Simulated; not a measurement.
The numbers below are computed, except where a source is named.
Species: the chlorine ion Cl3+. Configuration: [Ne] 3s2 3p2.

Code: a radial shooting solver on a logarithmic mesh with Libxc functionals. Model: non-relativistic Kohn-Sham, B86b exchange with PBE correlation, spin-polarised, spherical densities, point nucleus; open shells are filled with parallel spins first.

Energy parts (eV):
part                      energy
total                 -12444.594
kinetic                12431.734
electron-nucleus      -29004.233
Hartree                 4861.022
exchange-correlation    -733.117

Orbitals (lengths in bohr, moments of r in powers of bohr; r(90%) holds 90 % of the orbital's charge):
orbital  occ.  eigenvalue (eV)      <r^4>  r(90%)      <r>
1s up       1        -2788.036  0.0003244   0.163  0.09140
1s down     1        -2787.591  0.0003242   0.163  0.09139
2s up       1        -296.0156    0.09997   0.696   0.4455
2s down     1        -295.5788    0.09938   0.696   0.4453
2p up       3        -236.8583    0.08990   0.674   0.4063
2p down     3        -236.2546    0.08921   0.674   0.4061
3s up       1         -59.9894      7.710    2.06    1.397
3s down     1         -56.7929      7.996    2.08    1.402
3p up       2         -46.3828      11.27    2.28    1.510
3p down     0         -43.2946      12.09    2.32    1.527
3d up       0         -27.1118      26.51    2.83    1.791
3d down     0         -24.4889      31.91    2.97    1.856
4s up       0         -20.7881      203.0    4.65    3.259

The highest occupied level is 3p up at -46.383 eV. Summed over all electrons, <r^2> = 11.48 bohr^2, which gives a Langevin (diamagnetic) susceptibility term of -9.09 x 10^-6 cm^3/mol. The density falls to 0.001 e/bohr^3 at r = 3.04 bohr. Virial ratio -V/T = 2.00103. The spin density at the nucleus is -0.2942 e/bohr^3 (1s -0.2971, 2s 0.1098, 3s -0.1070), a Fermi contact field of -15.4 T. For comparison, the ionisation energy in NIST's Atomic Spectra Database is 53.2 eV (semi-empirical). In exact Kohn-Sham theory the highest level is minus the ionisation energy, but local and semilocal functionals leave it too shallow, through self-interaction and a potential that decays too fast; potentials with the right tail come closer. Spin moment in Bohr magnetons: 2.

Run time: the calculation behind this took 0.1 s (wall time) on one thread (processor not recorded).
